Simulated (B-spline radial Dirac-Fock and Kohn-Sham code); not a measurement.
# Binding energies of Pu³²⁺

System: Pu³²⁺, configuration [Kr] 4d10 4f14 5s2; nuclear rms radius 5.8948 fm (A = 244).

Method: Dirac-Fock energy differences between relaxed states, corrected for Breit and QED terms. Computed with an atomic code on a B-spline grid. The model has no electron correlation. Energies are counted from the vacuum level.

All terms are in eV, carry their sign (relaxation lowers the binding energy) and add up to the binding energy; ⟨r⟩ is the mean radius of the orbital in the initial state.

```
subshell  −ε (Koopmans)  relaxation    Breit      QED  binding energy  ⟨r⟩ (bohr)
      1s       123668.9      -89.07  -516.87  -276.74        122786.3       0.013
      2s        24258.9      -47.35   -65.12   -46.48         24100.0       0.055
   2p1/2        23421.3      -53.13  -107.70    -4.14         23256.3       0.044
   2p3/2        19151.7      -46.86   -56.68    -6.20         19042.0       0.055
      3s         6945.0      -21.40   -13.43   -10.98          6899.2       0.142
   3p1/2         6564.1      -22.95   -22.38    -1.33          6517.5       0.133
   3p3/2         5561.7      -19.69   -11.17    -1.70          5529.2       0.152
   3d3/2         4967.7      -23.15   -10.08     0.72          4935.2       0.131
   3d5/2         4767.8      -22.07    -6.82     0.23          4739.1       0.137
      4s         2498.3       -4.97    -3.56    -3.00          2486.8       0.307
   4p1/2         2322.8       -5.19    -5.79    -0.31          2311.5       0.305
   4p3/2         2050.2       -3.93    -2.70    -0.43          2043.1       0.338
   4d3/2         1773.2       -4.29    -2.16     0.20          1767.0       0.332
   4d5/2         1722.4       -3.91    -1.34     0.08          1717.2       0.342
   4f5/2         1359.9       -4.74    -0.58     0.19          1354.7       0.324
   4f7/2         1346.3       -4.52    -0.20     0.14          1341.7       0.329
      5s         1168.2       -0.50    -1.18    -0.95          1165.6       0.590
```

For the deepest level, K (1s), the Breit terms make up -0.421 % of the binding energy, QED -0.225 % and orbital relaxation -0.073 %.

Spin-orbit splittings: 2p 4214.3 eV, 3p 988.3 eV, 3d 196.0 eV, 4p 268.4 eV, 4d 49.77 eV, 4f 13.04 eV.

Going to the tabulated ground configuration of the next ion removes an electron from O1 (5s), computed at 1165.6 eV. NIST lists 1180 ± 60 eV as the ionisation energy of this species (theoretical), +14.45 eV from the computed value, within the stated uncertainty.
